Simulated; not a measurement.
Geometry (Å), basis STO-3G:
```xyz
4

Y     -0.05165     0.09391     0.22549
F     -1.59608    -1.15804    -0.28261
F      0.09624     1.67458    -1.07467
F      1.72367    -0.92349     0.38015
```

Output of a run of the program:

```
WARN dft: RAYON_NUM_THREADS=1 ignored (pool sized by the plan → 1); use --threads N
Functional definition: HF
integrals: 0.02 GiB planned
539 factors; integrals over basis functions are off by at most 9.8e-5 eV
mean field: 0.17 GiB planned
mean field evaluation 1: about -97733.2777 eV, gradient 1.3e1 eV
mean field evaluation 2: about -97733.3157 eV, gradient 1.3e1 eV
mean field evaluation 4: about -97735.4825 eV, gradient 1.8e0 eV
mean field evaluation 8: about -97735.5736 eV, gradient 1.6e-2 eV
mean field evaluation 16: about -97735.1197 eV, gradient 6.0e0 eV
mean field evaluation 32: about -97732.4809 eV, gradient 7.7e-4 eV
mean field evaluation 64: about -97732.4784 eV, gradient 4.2e-1 eV
mean field -97735.57361745 eV, -3591.7160828903 hartree, gradient 2.3e-6 eV, S^2 0.754789; 3 other end points of the search recorded, 0 dependent functions left out
determinant -97735.57361745 eV, -3591.7160828903 hartree, with singles and doubles -97739.14085604 eV, -3591.8471764905 hartree
determinant -97732.48211997 eV, -3591.6024724532 hartree, with singles and doubles -97736.04901039 eV, -3591.7335532586 hartree
determinant -97732.48086254 eV, -3591.6024262434 hartree, with singles and doubles -97736.03760994 eV, -3591.7331342995 hartree
21 core orbitals not correlated, not the lowest: weight in the atoms' cores, before any rotation towards them, 0.809 or more for the frozen orbitals, at most 0.182 for the correlated occupied ones
reference -97735.57361745 eV, -3591.7160828903 hartree; 13, 12 occupied and 8, 9 virtual orbitals, 539 factors
second order -3.50870500 eV of doubles, -0.00000000 eV of singles
coupled cluster: 0.07 GiB planned
cycle   1  -3.56552909 eV  change    1.7e-3 eV  update   8.6e-4
cycle   2  -3.56706340 eV  change   -1.5e-3 eV  update   4.9e-4
cycle   3  -3.56694031 eV  change    1.2e-4 eV  update   3.1e-4
cycle   4  -3.56704742 eV  change   -1.1e-4 eV  update   5.8e-5
cycle   5  -3.56705826 eV  change   -1.1e-5 eV  update   2.0e-5
cycle   6  -3.56706725 eV  change   -9.0e-6 eV  update   9.1e-6
perturbative correction -0.66274637 eV, -0.0243554799 hartree
Total energy: -97739.80343108 eV, -3591.8715256739 hartree
```

Task: Write an input that produces this run.

Result: Several could match; the one computed here: 
Input:
```yaml
crystal:
  periodic: [false, false, false]
  atoms:
    - {symbol: Y, position_ang: [-0.05165255, 0.09391166, 0.22549220]}
    - {symbol: F, position_ang: [-1.59608398, -1.15803817, -0.28261149]}
    - {symbol: F, position_ang: [0.09623841, 1.67458215, -1.07467136]}
    - {symbol: F, position_ang: [1.72367328, -0.92349452, 0.38014998]}
basis:
  gaussian:
    orbitals: STO-3G
total_charge: -1
magnetization: {spin_polarized: true, initial_magnetization: 1}
correlation: {method: ccsd_t, electrons: outside_noble_gas}
```
